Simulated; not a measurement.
## Match the barriers

Saddle point of CH5AlO2S, singlet (CH₅AlO₂S ([CH3][O][Al]([OH])[SH]) → AlHSO ([OH][Al][S]) + CH₄O ([CH3][OH]) (still joined by a long Al–O bond); bonds formed: O2–H5; bonds broken: S4–H5; bonds weakened to dative contacts: Al1–O2), PBE0-D4/def2-TZVP structure:

Al1  (-1.119, -0.428, 0.712)
O2  (-0.133, 0.368, -0.584)
C3  (1.252, 0.499, -0.869)
S4  (-2.035, 1.392, 1.134)
H5  (-0.759, 1.259, -0.108)
O6  (-0.801, -2.062, 0.953)
H7  (1.761, 1.037, -0.065)
H8  (1.373, 1.045, -1.805)
H9  (1.689, -0.495, -0.973)
H10  (-1.227, -2.615, 1.605)
(Å)

Program: an electronic-structure code. Basis: def2-TZVPP, with def2-QZVPP for the basis limit. Cores are frozen in the correlated methods. Extrapolation: Hartree–Fock as exp(−7.88 √X), correlation as X^−2.97. Four methods, as single points on the PBE0-D4 structures, gave these electronic barriers from the start structure: 102.4, 133.0, 143.8, 197.3 kJ/mol.

(1) The methods were, in alphabetical order, HF, MP2, r2SCAN-D4, SPW92. Which gave which? (Judge from chemistry; the calculation decides.)

The T1 diagnostic stays at or below 0.014.

Answers

(1) Computed: SPW92 102.4; r2SCAN-D4 133.0; MP2 143.8; HF 197.3 kJ/mol. For comparison, CCSD(T) at an estimated basis limit (MP2 extrapolated from triple and quadruple zeta, plus CCSD(T) − MP2 in triple zeta) gives 148.9 kJ/mol.

Labels in which every atom is bracketed show which atoms are joined, not bond orders.

For scale, one of the runs: CCSD(T)/def2-TZVPP, 247 basis functions, launched by `dft run in.yaml --threads 4 --pin off --events-out ev --progress --plain --max-ram 9574MiB`. Time: 2.6 min of wall clock on 4 CPU threads of an Intel Xeon; the host was shared. Peak host memory: 5 GiB.
